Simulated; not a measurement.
## Telling isomers of BHOSn apart by their spectra

These gas-phase data were calculated for one isomer of BHOSn at PBE0-D4/def2-TZVP (harmonic, unscaled wavenumbers; equilibrium rotational constants with average atomic masses):

| Quantity | Value |
| --- | --- |
| rotational constants | 161, 2.411, 2.376 GHz |
| all wavenumbers above 1500 cm⁻¹ | 1965, 1755 |
| dipole moment | 4.17 D (PBE0/def2-TZVPD) |

Candidates:

(1) `[BH]1[O][Sn]1`, a singlet
(2) `O=[B][SnH]`, a singlet

Question: Which candidate do the data belong to?

Answer: Candidate (2). No mode falls between 2350 and 2900 cm⁻¹, where the B–H stretch of (1) would stand.

The same quantities for all candidates:

```tsv
	rotational constants (GHz)	wavenumbers above 1500 cm⁻¹	dipole (D)	E above the lowest, PBE0-D4/def2-TZVP (kcal/mol)
(1)	37.85, 5.013, 4.427	2615	2.25	2.5
(2)	161, 2.411, 2.376	1965, 1755	4.17	0.0
```

Each candidate is one conformer. Atoms past krypton carry core potentials. Programs: an electronic-structure code.

Run times: 6 timed runs behind this (inputs of 4 atoms) took 2.2 to 30 s of wall time each (median 8 s), on 2 threads of Arm Neoverse V1. The hosts were shared, and the program was a development build.
